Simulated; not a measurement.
Stretching the Zn1–H2 bond in H2Zn (SMILES [ZnH2]) (multiplicity 1 held, fragments rigid). Energies count from the point at 1.544 Å.
Geometry at that point (charge 0, multiplicity 1):
```xyz
3

Zn     0.00000     0.00000     0.00000
H      0.00000     0.00000     1.54405
H      0.00000     0.00000    -1.54405
```

R- and RO- levels are restricted; in cc, def2 and unpolarised 6-31G sets they are followed outwards from rest. Active spaces are followed from a long bond inwards. Curves can end on different states.

Cores are frozen in the correlated methods.

Run with Gaussian orbitals. Values without a source in brackets are computed.

R-PBE/def2-TZVPP gives 4.410 eV for the energy at R = 4.941 Å.

Problem. Predict the shift from PBE, with its sign, for: R-r2SCAN/def2-TZVPP, R-B3LYP/def2-TZVPP, R-wB97X-V/def2-TZVPP, R-MP2/def2-TZVPP, R-CCSD(T)/def2-TZVPP, SC-NEVPT2 on CASSCF(2,2)/def2-TZVPP, FIC-MRCISD+Q on CASSCF(2,2)/def2-TZVPP.

Solution. R-r2SCAN/def2-TZVPP 0.405; R-B3LYP/def2-TZVPP 0.362; R-wB97X-V/def2-TZVPP 1.538; R-MP2/def2-TZVPP 0.792; R-CCSD(T)/def2-TZVPP -1.415; SC-NEVPT2 on CASSCF(2,2)/def2-TZVPP -1.011; FIC-MRCISD+Q on CASSCF(2,2)/def2-TZVPP -0.885 eV. 4 of 7 lie above PBE; the widest gap is to R-wB97X-V/def2-TZVPP. At this distance restricted CCSD(T) has broken down (T1 = 0.11) and falls below both multireference levels: its value is a failure of the method, not the bond's true energy.

Doubts at one or more of the structures used: a restricted determinant that unrestricted orbitals would lower (R-PBE/def2-TZVPP, R-r2SCAN/def2-TZVPP, R-B3LYP/def2-TZVPP, R-wB97X-V/def2-TZVPP, R-MP2/def2-TZVPP, R-CCSD(T)/def2-TZVPP); other coupled-cluster roots lie near (R-CCSD(T)/def2-TZVPP); T1 above 0.05 (R-CCSD(T)/def2-TZVPP).
